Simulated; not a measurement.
Reactions of GaH₅SSi, SMILES `S[SiH2][GaH2]`.

Program: an electronic-structure code. Geometries: PBE0-D4/def2-TZVP. ΔE: electronic, gas phase. CCSD(T)/CBS adds triple-zeta CCSD(T) − MP2 to the extrapolated MP2 energy (def2 sets, frozen cores). This one scheme is used for every species, atoms too. DFT in def2-TZVPP. Open shells (•) are unrestricted, without spin–orbit coupling. Spin–orbit coupling would lower the free atoms: a little for S, Si; clearly for Ga. For Br, Ga, Se outer-core shells are correlated without core-valence functions, so the limit isn't a true one: a few kJ/mol of doubt a bond, and 10 to 20 or more in all where bonds break to atoms. Scalar relativity is left out up to krypton. Each species was taken in one conformer, which may not be the lowest. Close contacts that the SMILES don't draw, and that count in the energies: S···Ga 2.84 Å in `[CH3][GaH][SiH2]S`.

```tsv
reaction	ωB97M-V (kJ/mol)	r2SCAN-D4 (kJ/mol)	PBE0-D4 (kJ/mol)
`S[SiH2][GaH2]` + `C[Se]BF` → `[CH3][GaH][SiH2]S` + `FB[SeH]`	-36	-40	-36
`S[SiH2][GaH2]` + CH₃NH₂ → `C[NH][GaH2]` + `[SiH3]S`	-40	-38	-28
`S[SiH2][GaH2]` → Ga• + 5 H• + S• + Si•	2076	2085	2051
`S[SiH2][GaH2]` + H₂Se → `S[SiH2][SeH]` + `[GaH3]`	-48	-43	-41
`S[SiH2][GaH2]` + `N=C=N` → `N=C=N[SiH2][GaH2]` + H₂S	-13	-9	-7
`S[SiH2][GaH2]` + NH₃ → `N[SiH2][GaH2]` + H₂S	18	25	27
`S[SiH2][GaH2]` + `CNCO` → `OCN[SiH2]S` + `[CH3][GaH2]`	-114	-107	-99
`S[SiH2][GaH2]` + HBr → `[GaH2][Br]` + `[SiH3]S`	-128	-124	-118
`S[SiH2][GaH2]` → `[SH][GaH2]` + `[SiH2]`	196	224	221
`S[SiH2][GaH2]` + H–F → `F[SiH2][GaH2]` + H₂S	-65	-60	-50
```

Question: Give the CCSD(T)/CBS values in the same order. (Estimate.)

Answer: Computed: -39, -44, 2083, -45, -14, 21, -113, -124, 201, -59 kJ/mol.

Largest T1 diagnostic: 0.017, for `N=C=N`.

Wall-clock times of runs on species here (2 to 12 atoms): PBE0-D4/def2-TZVPP single point (24 runs), 0.15 to 6.5 s each on 2 to 4 threads; PBE0-D4/def2-TZVP vibrational analysis (22 runs), 0.9 s to 2.4 min each on 2 to 4 threads, plus one NVIDIA H100 GPU for one of the runs. They ran on various AMD EPYC, Arm Neoverse and Intel Xeon processors (where recorded). Some hosts and some GPUs were shared, so the times are rough. The program was a development build.
